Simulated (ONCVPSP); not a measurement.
## How hard is this Ta (Z = 73) ONCV potential?

ONCVPSP 4.0.1 input, shortened (lines: element, Z, core and valence counts, functional; n l f; lmax; l rc ep ncon nbas qcut; lloc lpopt rc5 dvloc0; l nproj debl; icmod fcfact rcfact), LDA (Perdew-Zunger), scalar-relativistic:

```
  Ta 73.00   10    3        3      upf
    1    0    2.00
    2    0    2.00
    2    1    6.00
    3    0    2.00
    3    1    6.00
    3    2   10.00
    4    0    2.00
    4    1    6.00
    4    2   10.00
    4    3   14.00
    5    0    2.00
    5    1    6.00
    5    2    3.00
    2
    0    1.80    0.00    4    7    5.10
    1    1.70    0.00    4    7    6.90
    2    2.20    0.00    4    8    8.50
    4    5    1.30    6.00
    0    1    2.30
    1    3    2.40
    2    2    2.40
    1    0.65    0.00
```

For each optimised wave give the share of its norm inside rc, the residual kinetic energy above qcut (Ha) and the cutoffs (Ha) for errors of 10, 1, 0.1 and 0.01 mHa per electron.

```csv
wave,norm inside rc,residual KE,10 mHa,1 mHa,0.1 mHa,0.01 mHa
5s,0.958,5.9e-04,5.4,11.9,33.8,43.3
5p,0.832,3.8e-05,7.9,17.2,22.0,45.6
p projector 2,0.047,4.3e-05,7.0,15.4,22.0,37.7
p projector 3,0.060,2.6e-04,9.0,20.3,26.6,45.6
5d,0.667,3.2e-09,10.7,15.0,18.9,22.6
d projector 2,0.133,1.6e-09,11.5,15.4,18.5,22.1
```

The occupied waves need 17 Ha and 34 Ha for 1 and 0.1 mHa. Its largest configuration-test error is +1241 meV.

Run time: the ONCVPSP run behind this took 4.1 s of wall time on one thread (processor not recorded).
